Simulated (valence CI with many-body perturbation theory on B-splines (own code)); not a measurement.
**Hs⁷⁶⁺: what the settings do**

Calculated by valence CI with perturbative core correlation (CI+MBPT): four valence electrons over a frozen Dirac-Fock core [Ar] 3d10, radial functions for each j: 6 s, 6 p, 5 d, 3 f, 1 g, with the one-electron correlation potential Σ1 (screened to all orders), the two-electron term Σ2, the three-electron term Σ3, Breit, model QED; selected single and double excitations, second order for the rest, scaled by the run's own slope (own B-spline code, finite nucleus).

No measured spectrum was set against this ion. As an estimate, large intervals hold to a few tenths of a per cent, small ones and those within an open d or f shell to about a per cent.

The reference run has the lowest level (4s^2 4p1/2^2) J=0 and an ionisation energy of 6842.26 eV. Its largest variational space holds 9998 state functions.

Levels are named by their leading jj configuration (3d3/2^4 stands for four electrons in 3d with j = 3/2), which in mixed levels can hold well under half, so a name can repeat and another be missing.

Changed runs:
A. shift of the energy in Σ1 (hartree) 0 → -53.333
B. lowest core n in screening and Σ2 1 → 4
C. logarithmic knot step 0.27 → 0.33
D. correlating orbitals by l 3 3 3 2 1 → 2 2 1 1 0; natural orbitals for correlation on → off (bad on purpose)

Excitation energies of the reference run in cm⁻¹, and shifts in cm⁻¹:

```tsv
Level	Reference	A	C	D
(4s^2 4p1/2 4p3/2) J=1	6146580	-637	-5.7	-941
(4s^2 4p1/2 4p3/2) J=2	6200740	-637	-5.5	-593
(4s 4p1/2^2 4p3/2) J=2	7749440	-302	-13	-1158
(4s 4p1/2^2 4p3/2) J=1	7938570	-303	-12	-674
(4s^2 4p1/2 4d3/2) J=2	8396290	-269	-8.6	-603
(4s^2 4p1/2 4d3/2) J=1	8668750	-280	-8.8	+546
(4s^2 4p1/2 4d5/2) J=2	9684730	-650	-9.5	-463
(4s^2 4p1/2 4d5/2) J=3	9703720	-653	-9.5	+22
(4s 4p1/2^2 4d3/2) J=1	10016800	+66	-16	-772
(4s 4p1/2^2 4d3/2) J=2	10075500	+63	-15	-401
(4s 4p1/2^2 4d5/2) J=3	11269400	-321	-16	-792
(4s 4p1/2^2 4d5/2) J=2	11381100	-318	-16	+73
Ionisation energy (eV)	6842.26	-0.43	-0.0024	-0.41
```

Run B: It gave no result: the setting left no core shell for the response of the core. The program said: "need at least one array to concatenate".

Timing: 5 timed runs behind this (1 unconverged or failed) lasted 10 to 21 s of wall time each (median 19 s), on one thread of Intel Xeon 6975P-C (Granite Rapids). The hosts were shared, so the times are rough.
